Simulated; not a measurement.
A nudged elastic band was laid between two geometries of C$_{3}$H$_{9}$NOSi (15 atoms, charge 0, multiplicity 1).

The calculation used an electronic-structure code, RKS PBE-D4/cc-pVDZ.

```json
{"movable images": "5", "climbing image": "yes", "spring": "5.0 eV/Å²", "optimiser": "quadratic models (default)", "start path": "through a guess of the saddle point", "force threshold": "0.03 eV/Å", "iteration limit": "60", "end points": "relaxed"}
```

Initial state:

```xyz
15
Properties=species:S:1:pos:R:3
C -0.076 -2.305 -0.913
C 0.008 -1.579 0.221
Si 1.150 -0.097 0.438
C 0.002 1.462 0.477
N -0.917 1.558 -0.657
O -0.752 1.306 1.681
H 0.577 -2.102 -1.779
H -0.788 -3.141 -1.026
H -0.672 -1.826 1.057
H 2.062 -0.011 -0.768
H 1.980 -0.225 1.694
H 0.604 2.406 0.482
H -1.214 0.616 -0.961
H -0.454 1.997 -1.464
H -1.532 1.890 1.548
```

Final state:

```xyz
15
Properties=species:S:1:pos:R:3
C 0.005 -2.415 -0.911
C -0.005 -1.626 0.184
Si 1.139 -0.149 0.423
C 0.049 1.442 0.366
N -0.620 1.508 -0.914
O -0.802 1.314 1.531
H 0.726 -2.255 -1.730
H -0.699 -3.255 -1.038
H -0.752 -1.828 0.974
H 2.163 -0.129 -0.686
H 1.836 -0.224 1.761
H 0.696 2.348 0.451
H -1.262 0.706 -1.009
H -1.198 2.358 -0.990
H -1.299 2.154 1.617
```

Problem. What changes between the two ends?

Solution. No bond is made or broken. The height of N5 over the plane of its neighbours goes from -0.38 to 0.39 Å.

Problem. Give the energies along the band, and the barrier.

Solution. The forces met the threshold. The highest image is number 4 of 0 to 6, 0.142 eV above the first end and 0.149 eV above the last; the last end lies 0.006 eV below the first. A vibrational analysis at the climbing image gives one clearly imaginary mode, 557i cm⁻¹: a first-order saddle point.

```csv
image,path coordinate (Å),energy (eV),height of N5 over the plane of its neighbours (Å)
0,0.00,0.000,-0.38
1,0.22,0.005,-0.37
2,0.44,0.023,-0.35
3,0.66,0.077,-0.23
4,0.89,0.142,-0.01
5,1.29,0.010,0.33
6,1.69,-0.006,0.39
```

Problem. What is the geometry of the highest image?

Solution. 
```xyz
15
Properties=species:S:1:pos:R:3
C -0.062 -2.312 -0.929
C 0.004 -1.593 0.211
Si 1.166 -0.131 0.466
C 0.055 1.448 0.419
N -0.786 1.433 -0.726
O -0.651 1.387 1.688
H 0.619 -2.116 -1.776
H -0.784 -3.136 -1.066
H -0.702 -1.833 1.027
H 2.163 -0.097 -0.672
H 1.893 -0.252 1.783
H 0.680 2.373 0.368
H -1.199 0.561 -1.052
H -0.970 2.274 -1.265
H -1.448 1.943 1.553
```

Problem. What are the harmonic wavenumbers there?

Solution. 557i, 55, 76, 131, 207, 213, 273, 322, 417, 496, 538, 569, 609, 658, 702, 803, 895, 914, 933, 980, 1004, 1014, 1100, 1184, 1231, 1289, 1331, 1373, 1542, 1611, 2126, 2143, 2899, 3043, 3067, 3134, 3503, 3592, 3641 cm⁻¹.

Time of the run: 4.8 min on 2 threads of Arm Neoverse V1, with other jobs on the host, peak memory 0.19 GiB.
